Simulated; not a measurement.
A nudged elastic band was laid between two geometries of CH7FSi2 (11 atoms, charge 0, multiplicity 1).

The calculation used RHF/6-31G* in the program.

```json
{
 "movable images": "5",
 "climbing image": "yes",
 "spring": "5.0 eV/Å²",
 "optimiser": "quadratic models (default)",
 "start path": "through a guess of the saddle point",
 "force threshold": "0.05 eV/Å",
 "iteration limit": "60",
 "end points": "relaxed"
}
```

Image 0:

```xyz
11
Properties=species:S:1:pos:R:3
Si 0.219 0.045 -0.043
Si 1.038 -0.064 2.157
H -0.055 -0.314 3.121
H 2.012 -1.174 2.262
H 1.720 1.193 2.529
H 1.329 0.303 -0.983
F -0.791 1.292 -0.148
C -0.701 -1.506 -0.570
H -1.531 -1.726 0.095
H -1.101 -1.394 -1.574
H -0.038 -2.367 -0.571
```

Image 6:

```xyz
11
Properties=species:S:1:pos:R:3
Si -1.276 0.470 -0.655
Si 1.853 -0.080 2.663
H 0.676 -0.715 3.285
H 3.083 -0.724 3.160
H 1.875 1.357 2.990
H 1.776 -0.249 1.197
F -0.813 0.978 -2.112
C -1.270 -1.400 -0.997
H -1.536 -1.981 -0.119
H -1.977 -1.641 -1.792
H -0.290 -1.728 -1.345
```

Question: What changes between the two ends?

Answer: Bonds broken: Si1–Si2, Si1–H6. Bonds formed: Si2–H6. CH7FSi2 becomes CH3FSi + H4Si.

Question: Give the energies along the band, and the barrier.

Answer: The run converged. The highest image is number 3 of 0 to 6, 2.94 eV above the first end and 1.16 eV above the last; the last end lies 1.79 eV above the first. Neighbouring images differ by up to 2.6 eV, so the band resolves the path poorly. A vibrational analysis at the climbing image gives 2 clearly imaginary modes (577i, 125i cm⁻¹): a point of higher order, so a lower path passes nearby. The orbitals stay closed-shell, which can raise the energy where a bond breaks towards radicals; this wasn't checked here.

```
image  path coordinate (Å)  energy (eV)  Si1–Si2 (Å)  Si1–H6 (Å)  Si2–H6 (Å)
    0                 0.00         0.00         2.35        1.48        3.18
    1                 1.38         0.06         2.35        1.48        3.16
    2                 2.77         0.30         2.34        1.46        2.83
    3                 4.15         2.94         2.39        1.68        1.74
    4                 5.29         1.94         3.35        2.46        1.48
    5                 6.42         1.81         4.06        3.06        1.48
    6                 7.55         1.79         4.59        3.64        1.48
```

Question: What is the geometry of the highest image?

Answer: 
```xyz
11
Properties=species:S:1:pos:R:3:forces:R:3
Si -0.322 0.101 0.225 0.01 0.01 0.00
Si 1.128 0.015 2.124 -0.01 -0.01 0.00
H 0.249 -0.504 3.186 0.01 0.01 0.01
H 2.402 -0.722 2.300 0.00 0.00 0.00
H 1.446 1.446 2.218 0.00 0.00 -0.01
H 1.189 -0.571 0.491 0.00 0.01 -0.01
F 0.106 1.186 -0.889 0.00 -0.01 0.01
C -0.922 -1.432 -0.709 0.00 0.00 0.00
H -0.889 -2.302 -0.059 0.00 0.00 0.00
H -1.954 -1.294 -1.016 0.00 0.00 0.00
H -0.331 -1.638 -1.594 0.00 0.00 0.00
```

Time of the run: 2.3 min on 1 thread of Arm Neoverse V1, with other jobs on the host, peak memory 0.15 GiB.
